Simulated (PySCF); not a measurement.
B(Cl)(Me)2(OH2) (C₂H₈BClO), SMILES CB(C)Cl.O (of its parts, which are bonded in the computed structure), neutral, multiplicity 1.

Geometry optimised at PBE0-D3(BJ)/def2-SVP. The structure was generated by enumeration; whether it is a known compound was not checked.

Two levels are set side by side: TDA-PBE/def2-SVPD (PySCF) and TDA-M06-2X/def2-SVPD (PySCF). Vertical, same geometry. The lowest singlet is HOMO→LUMO 100 % with PBE and HOMO→LUMO 96 % with the other functional; states are paired by order. Differences are taken from unrounded values.

| quantity | TDA-M06-2X | TDA-PBE | TDA-PBE minus TDA-M06-2X |
|---|---|---|---|
| lowest singlet excitation (eV) | 6.48 | 5.05 | -1.44 |
| lowest triplet excitation (TDA) (eV) | 6.47 | 4.98 | -1.48 |
| first bright state (f over 0.05) (eV) | 7.11 | 5.73 | -1.38 |
| its oscillator strength | 0.06 | 0.05 | -0.01 |

A lower first singlet is the usual sign of a functional without exact exchange. Differences between two approximate levels are no errors against the true value.

Rough cost on one machine, each run with all the roots and properties that it gave: TDA-M06-2X against TDA-PBE about 8 times.
